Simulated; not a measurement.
No71+, 31 electrons, occupied as [Ar] 3d10 4s2 4f1 (not the ground configuration).

All-electron calculation, scalar-relativistic Kohn-Sham, PBE, spin-polarised, spherical densities, finite nucleus; open shells are filled with parallel spins first (spin-orbit coupling, left out, can overturn this in heavy ions); Fermi nuclear charge, rms radius 5.9 fm (estimated from 0.836 A^(1/3) + 0.57 fm). Program: a radial shooting solver on a logarithmic mesh with Libxc functionals.

Energy parts (hartree):
| part | energy |
|---|---|
| total | -31772.0115 |
| kinetic | 40271.4890 |
| electron-nucleus | -76236.3831 |
| Hartree | 4571.0539 |
| exchange-correlation | -378.1714 |

Orbitals (lengths in bohr, moments of r in powers of bohr):
| orbital | occ. | eigenvalue (hartree) | <1/r> | <r^4> | <r> |
|---|---|---|---|---|---|
| 1s up | 1 | -5689.210 | 149.8 | 1.105e-07 | 0.01161 |
| 1s down | 1 | -5689.210 | 149.8 | 1.105e-07 | 0.01161 |
| 2s up | 1 | -1249.238 | 35.47 | 0.00001417 | 0.04860 |
| 2s down | 1 | -1249.235 | 35.47 | 0.00001417 | 0.04860 |
| 2p up | 3 | -1030.472 | 27.70 | 0.00001450 | 0.04677 |
| 2p down | 3 | -1030.468 | 27.70 | 0.00001450 | 0.04677 |
| 3s up | 1 | -446.1742 | 13.15 | 0.0004654 | 0.1240 |
| 3s down | 1 | -446.0608 | 13.15 | 0.0004648 | 0.1240 |
| 3p up | 3 | -385.8827 | 11.02 | 0.0005872 | 0.1297 |
| 3p down | 3 | -385.7536 | 11.02 | 0.0005863 | 0.1297 |
| 3d up | 5 | -343.8379 | 10.08 | 0.0004416 | 0.1180 |
| 3d down | 5 | -343.7395 | 10.08 | 0.0004407 | 0.1179 |
| 4s up | 1 | -220.7960 | 6.428 | 0.006303 | 0.2446 |
| 4s down | 1 | -220.5243 | 6.425 | 0.006310 | 0.2447 |
| 4f up | 1 | -168.8970 | 4.923 | 0.005387 | 0.2310 |
| 4f down | 0 | -168.6290 | 4.923 | 0.005393 | 0.2310 |

The highest occupied level is 4f up at -4595.9 eV. The density falls to 0.001 e/bohr^3 at r = 0.64 bohr. The electron density at the nucleus is 1.639e+07 e/bohr^3 (large components only).

Cost: the calculation behind this took 0.22 s on one thread (processor not recorded).
